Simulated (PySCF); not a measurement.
Isomers of C6H7FO2, one GFN2-xTB conformer each. Single-point energies are computed at PBE0/pcSseg-1 (PySCF, gas phase, no added dispersion term), electronic only.

| SMILES | GFN2-xTB relative energy (kcal/mol) |
| --- | --- |
| O=C1CC=CO[C@@H]1CF | 0.0 |
| FCOC1=CCC=CO1 | 1.4 |
| C=C/C(=C/C(=O)F)OC | 11.9 |

Conformers: `[O:1]=[C:2]1[CH2:3][CH:4]=[CH:5][O:6][C@@H:7]1[CH2:8][F:9]` with O6–C7–C8–F9 93°, O1–C2–C3–C4 -151°, C2–C3–C4–C5 -6°, C4–C5–O6–C7 -14°, C5–O6–C7–C8 165°; `[F:1][CH2:2][O:3][C:4]1=[CH:5][CH2:6][CH:7]=[CH:8][O:9]1` with F1–C2–O3–C4 180°, C2–O3–C4–C5 180°; `[CH2:1]=[CH:2]/[C:3](=[CH:4]/[C:5](=[O:6])[F:7])[O:8][CH3:9]` with C1–C2–C3–C4 176°, C3–C4–C5–O6 -19°, C2–C3–O8–C9 166°.

What does PBE0/pcSseg-1 give for the same structures?

| SMILES | PBE0/pcSseg-1 E (Eh) | PBE0/pcSseg-1 (kcal/mol) | GFN2-xTB (kcal/mol) | point group |
| --- | --- | --- | --- | --- |
| C=C/C(=C/C(=O)F)OC | -482.52323 | 0.0 | 11.9 | C1 |
| O=C1CC=CO[C@@H]1CF | -482.52164 | 1.0 | 0.0 | C1 |
| FCOC1=CCC=CO1 | -482.50200 | 13.3 | 1.4 | Cs |

GFN2-xTB puts O=C1CC=CO[C@@H]1CF lowest instead; measured from each level's own lowest isomer, the values differ by up to 11.9 kcal/mol (C=C/C(=C/C(=O)F)OC: 11.9 against 0.0). As drawn, the lowest has a C=O bond, which the highest lacks. Neighbours under 2.5 kcal/mol apart (C=C/C(=C/C(=O)F)OC and O=C1CC=CO[C@@H]1CF) can change places with a better method, another conformer or zero-point energy.

Which frontier levels, dipoles and rotational constants go with these structures?

```json
{"SMILES": "C=C/C(=C/C(=O)F)OC", "HOMO (eV, PBE0/pcSseg-1)": "-7.37", "LUMO (eV)": "-2.14", "dipole (D)": "3.91", "A, B, C (MHz)": "2938, 1025, 787.6"}
{"SMILES": "O=C1CC=CO[C@@H]1CF", "HOMO (eV, PBE0/pcSseg-1)": "-6.90", "LUMO (eV)": "-1.16", "dipole (D)": "2.78", "A, B, C (MHz)": "2645, 1340, 953.1"}
{"SMILES": "FCOC1=CCC=CO1", "HOMO (eV, PBE0/pcSseg-1)": "-6.10", "LUMO (eV)": "0.09", "dipole (D)": "2.92", "A, B, C (MHz)": "4816, 919.1, 779.4"}
```

Timing: 3 timed runs behind this (PBE0/pcSseg-1 NMR shielding; inputs of 16 atoms) needed 26 to 54 s of wall time each, on one thread of various Arm Neoverse processors. The hosts were shared with other jobs, which can slow a run.
